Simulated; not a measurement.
The numbers below are computed, except where a source is named.
La II, configuration [Xe] 5d1.5 6d0.5 (fractional occupations, a model configuration). Level of theory: Dirac Kohn-Sham, SOGGA, spin-unpolarised, spherical densities, point nucleus; open shells are shared between the two j in proportion to 2j + 1 (a radial shooting solver on a logarithmic mesh with Libxc functionals).

Spin-orbit splittings of the eigenvalues, e(l+1/2) - e(l-1/2), with zeta = 2 splitting/(2l+1) and mean radii in bohr:

| shell | occ. | splitting (eV) | zeta (eV) | <r> j=l-1/2 | <r> j=l+1/2 |
|---|---|---|---|---|---|
| 2p | 6 | 412.8 | 275.2 | 0.08993 | 0.09602 |
| 3p | 6 | 80.45 | 53.63 | 0.2748 | 0.2868 |
| 3d | 10 | 17.22 | 6.887 | 0.2578 | 0.2616 |
| 4p | 6 | 17.15 | 11.44 | 0.6747 | 0.7018 |
| 4d | 10 | 2.977 | 1.191 | 0.7622 | 0.7719 |
| 5p | 6 | 2.509 | 1.673 | 1.750 | 1.829 |
| 5d | 1.5 | 0.2181 | 0.08726 | 2.708 | 2.752 |
| 6p | 0 | 0.2611 | 0.1741 | 5.111 | 5.352 |
| 6d | 0.5 | 0.02039 | 0.008158 | 8.463 | 8.514 |

Run time: the run behind this took 0.3 s of wall time on one thread (processor not recorded).
